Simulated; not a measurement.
Reactions of C2H4BFO2, SMILES `CC(=O)OBF`.

Computed with an electronic-structure code on PBE0-D4/def2-TZVP structures; ΔE is electronic, products minus reactants. CCSD(T)/CBS is the MP2 limit (def2-TZVPP, def2-QZVPP) plus CCSD(T) − MP2 in def2-TZVPP, frozen cores. This one scheme is used for every species, atoms too. No spin–orbit coupling; open shells (•) take unrestricted orbitals. Spin–orbit coupling would lower the free atoms: a little for B, C, F, O. Elements past krypton have def2 core potentials. Bonds to I are less sure, by a few kJ/mol each and by 10 to 20 or more in all where they break to atoms, as the def2 sets lack core-valence functions. Each species was taken in one conformer, which may not be the lowest. Close contacts that the SMILES don't draw, and that count in the energies: F···Al 2.04 Å in `[OH][AlH][S]BF`.

```csv
reaction,CCSD(T)/CBS(def2) (kJ/mol)
`CC(=O)OBF` + CH₄ → `CBOC(C)=O` + H–F,?
`CC(=O)OBF` + HI → `CC(=O)I` + `OBF`,-6
`CC(=O)OBF` + CH₃OH → `COC(C)=O` + `OBF`,?
`CC(=O)OBF` + `O[SiH2][SiH3]` → `FBO[SiH2][SiH3]` + `CC(=O)O`,-40
`CC(=O)OBF` + `CNC` → `CN(C)BF` + `CC(=O)O`,-35
`CC(=O)OBF` → `CBF` + `O=C=O`,82
`CC(=O)OBF` + `[OH][AlH][SH]` → `[OH][AlH][S]BF` + `CC(=O)O`,?
`CC(=O)OBF` → B• + 2 C• + F• + 4 H• + 2 O•,4431
`CC(=O)OBF` + `BO` → `BOBF` + `CC(=O)O`,-9
`CC(=O)OBF` + H₂ → `BOC(C)=O` + H–F,128
```

Task: Fill in the missing values. (Estimate.)

Result: the program gave: `CC(=O)OBF` + CH₄ → `CBOC(C)=O` + H–F: +141.3 kJ/mol; `CC(=O)OBF` + CH₃OH → `COC(C)=O` + `OBF`: -52.0 kJ/mol; `CC(=O)OBF` + `[OH][AlH][SH]` → `[OH][AlH][S]BF` + `CC(=O)O`: +21.0 kJ/mol.

Largest T1 diagnostic: 0.018, for `O=C=O`.

Wall times of runs on species here (2 to 13 atoms): PBE0-D4/def2-TZVPP single point (22 runs), 0.05 to 4.5 s each; PBE0-D4/def2-TZVP vibrational analysis (21 runs), 0.15 s to 2.9 min each. They ran on 2 to 4 threads of various AMD EPYC, Arm Neoverse and Intel Xeon processors (where recorded). Some hosts were shared, so the times are rough. The program was a development build.
